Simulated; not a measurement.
Reaction (formal loss of a carbene): `CN[Si](N)(F)F` → `[CH2]` (triplet) + `N[Si](N)(F)F`

Isolated molecules relaxed with PBE0-D4/def2-TZVP; ΔE leaves out vibrations. CCSD(T)/CBS is the MP2 limit (def2-TZVPP, def2-QZVPP) plus CCSD(T) − MP2 in def2-TZVPP, frozen cores. This one scheme is used for every species. Triplets are unrestricted, without spin–orbit coupling. Each species was taken in one conformer, which may not be the lowest.

```tsv
level	ΔE (kcal/mol)
CCSD(T)/def2-TZVPP	91.8
MP2/def2-QZVPP	95.5
```

(1) What does CCSD(T)/CBS give? (Estimate.)

Largest T1 diagnostic among the species: 0.011.

Answers

(1) Computed: +94.2 kcal/mol. The listed levels differ from it by -2.4, 1.3 kcal/mol.

From PBE to PBE0 (25 % exact exchange), in def2-TZVPP and without D4, ΔE moves by −2.1 kcal/mol. In def2-TZVPP, CCSD(T) changes the Hartree–Fock value by +31.8 kcal/mol (the triples alone add +2.6 kcal/mol) and MP2 changes it by +34.1 kcal/mol.

CCSD(T)/CBS has its own doubt, a few kJ/mol and more with outer-core shells, so smaller differences from it don't rank the levels.

Wall-clock times of runs on species here (3 to 12 atoms): PBE0-D4/def2-TZVPP single point (3 runs), 0.5 to 12 s each; CCSD(T)/def2-TZVPP single point (3 runs), 1 s to 7.1 min each. They ran on 2 to 4 threads of various AMD EPYC and Arm Neoverse processors. The hosts were shared with other jobs. The program was a development build.
